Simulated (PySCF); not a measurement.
Species: C2H8B2.
SMILES with atom numbers: `[BH2:1][B:2]([CH3:3])[CH3:4]` (hydrogens: H5, H6 on B1; H7, H8, H9 on C3; H10, H11, H12 on C4)

Geometry (PBE0-D3(BJ)/def2-SVP, Å), atoms numbered from 1 in this order:
```xyz
12
C2H8B2 angstrom
B     -0.771    1.556    0.393
B     -0.059    0.103   -0.002
C     -0.919   -1.185   -0.312
C      1.517   -0.029    0.008
H     -1.018    2.389   -0.455
H     -1.056    1.870    1.531
H     -0.403   -1.918   -0.952
H     -1.077   -1.678    0.668
H     -1.923   -0.991   -0.717
H      2.089    0.907    0.093
H      1.774   -0.651    0.887
H      1.878   -0.593   -0.868
```

Computed with PySCF at wB97X-D/def2-SVPD, non-relativistic, on one gas-phase PBE0-D3(BJ)/def2-SVP geometry that isn't relaxed in the solvent. The solvent is an IEF-PCM continuum (cavity from Bondi-type radii × 1.2), and excitations are vertical TDDFT with non-equilibrium linear response and a frozen core. The model holds no explicit solvent molecules, cavitation or dispersion.

```
run  E − E(gas) (kJ/mol)  HOMO (eV)  HOMO–LUMO gap (eV)  dipole (D)  lowest singlet (eV)  static polarisability (au)
gas                 0.00      -9.59               10.06        0.69                 4.68                        55.9
  P                -1.48      -9.54               10.05        0.76                 4.65                        62.0
  Q                -2.70      -9.51               10.04        0.82                 4.65                        67.6
```

**Question.** The runs were made in chloroform and cyclohexane. Which run belongs to which solvent?

**Answer.** P = cyclohexane, Q = chloroform. The dielectric constants are 2.017 (cyclohexane), 4.711 (chloroform), and the energy falls further as ε rises. The optical constants n² used for the excitations are 2.04, 2.09 in the same order. In this model the ground state sees the solvent through ε alone.

**Question.** How constant is the ratio of the lowering to (ε − 1)/(2ε + 1)?

**Answer.** 
```json
{"solvent": "cyclohexane", "(ε − 1)/(2ε + 1)": "0.202", "E − E(gas) (kJ/mol)": "-1.48", "ratio (kJ/mol)": "-7.3", "polarisation term (kJ/mol)": "-1.52"}
{"solvent": "chloroform", "(ε − 1)/(2ε + 1)": "0.356", "E − E(gas) (kJ/mol)": "-2.70", "ratio (kJ/mol)": "-7.6", "polarisation term (kJ/mol)": "-2.86"}
```

The ratio changes by +3.5 % in size from cyclohexane to chloroform. The polarisation term is half the interaction of the solute with the induced surface charges.

wB97X-D is run here without its empirical dispersion term; that term would change no orbital, density or response property at a fixed geometry.

Timing: 3 timed runs behind this (TDDFT wB97X-D/def2-SVPD; inputs of 12 atoms) took 18 to 20 s of wall time each, on one thread (processor not recorded).
